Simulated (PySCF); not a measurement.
## Electronic structure of Am⁷⁶⁺ (americium, charge +76) at the UHF level

Configuration: [Ar] 3d1, 2D determinant. Computed with PySCF 2.14 in an even-tempered Gaussian basis (16 s from 26 bohr⁻², ratio 2.5; 13 p from 34 bohr⁻², ratio 2.5; 7 d from 34 bohr⁻², ratio 2.5; 4 f from 120 bohr⁻², ratio 2.7; 3 g from 180 bohr⁻², ratio 2.7), with scalar relativity by spin-free X2C-1e.

```json
{
 "Total energy": "-23337.881481 hartree",
 "One-electron energy": "-25322.8987 hartree",
 "Hartree (Coulomb) energy": "2251.8898 hartree",
 "Exchange energy": "-266.8726 hartree",
 "⟨S²⟩": "0.7501",
 "⟨L²⟩": "6.000",
 "Sum of ⟨r⟩": "1.630 bohr",
 "Sum of ⟨r²⟩": "0.2118 bohr²",
 "Traceless quadrupole moment −½Σ⟨3z² − r²⟩ along its main axis": "0.00477 e·bohr²"
}
```

```
shell  electrons  mean orbital energy (eV)  spread (eV)  rms radius, mean of both spins (bohr)
 1s α          1                 -132385.3            0                                 0.0145
 1s β          1                 -132385.0            0                                 0.0145
 2s α          1                  -30411.8            0                                 0.0584
 2s β          1                  -30399.7            0                                 0.0584
 2p α          3                  -26323.1        3.120                                 0.0553
 2p β          3                  -26309.8       13.021                                 0.0553
 3s α          1                  -11869.2            0                                  0.143
 3s β          1                  -11853.7            0                                  0.143
 3p α          3                  -10679.0        6.375                                  0.146
 3p β          3                  -10660.8       15.616                                  0.146
 3d α          1                   -9818.7            0                                  0.131
```

Spin-orbit coupling, absent here, splits the open shell strongly.

Densities and radii are taken from the X2C orbitals without a picture-change correction, which distorts them close to the nucleus.

Spin-orbit constants ζ (cm⁻¹) from the X2C one-electron operator on these orbitals: bare nucleus, nucleus screened by l(l+1)(2l+1)/3 electrons, and screened by the Breit-Pauli mean field of the electrons.

| shell | bare | screened nucleus | mean field |
| --- | --- | --- | --- |
| 2p | 21450000 | 21000000 | 20880000 |
| 3p | 5708000 | 5588000 | 5566000 |
| 3d | 883600 | 790600 | 787000 |

To first order the Landé constant is A = 787000 cm⁻¹, so the lowest level has J = 3/2 and lies 146 eV below the centre of the term. First order in ζ underestimates the shift of the j = l − 1/2 level at high Z.
